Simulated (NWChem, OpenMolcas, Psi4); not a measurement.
**How basis sets differ on CH6AlNO (SMILES [CH3][Al]([NH2])[OH])**

The species is CH6AlNO (10 atoms), meant as a singlet with charge 0. SMILES: `[CH3][Al]([NH2])[OH]`. Geometry: relaxed at PBE0-D4/def2-TZVP. This is one conformer, not always the lowest.

Quantity: the HOMO–LUMO gap, in eV. The values are calculated.

| level | kind | program | value (eV) | CPU time |
| --- | --- | --- | --- | --- |
| HF/STO-3G | Hartree–Fock | OpenMolcas | 18.20 | – |
| HF/3-21G | Hartree–Fock | Psi4 | 14.29 | 1.7 s |
| HF/6-31G* (spherical functions) | Hartree–Fock | OpenMolcas | 14.03 | – |
| HF/def2-SVP | Hartree–Fock | NWChem | 13.88 | – |

The values span 13.88 to 18.20 eV. A Hartree–Fock LUMO above zero doesn't converge with the basis: it sinks as sets grow more diffuse. Orbital gaps aren't excitation energies. Times are those of the runs behind each value, whatever else they computed, on shared processors of several kinds: orders of magnitude only.

Hardware used for the timed runs behind this: one thread of Intel Xeon 6975P-C (Granite Rapids) or Intel Xeon Platinum 8259CL (Skylake/Cascade Lake). The hosts were shared with other jobs.
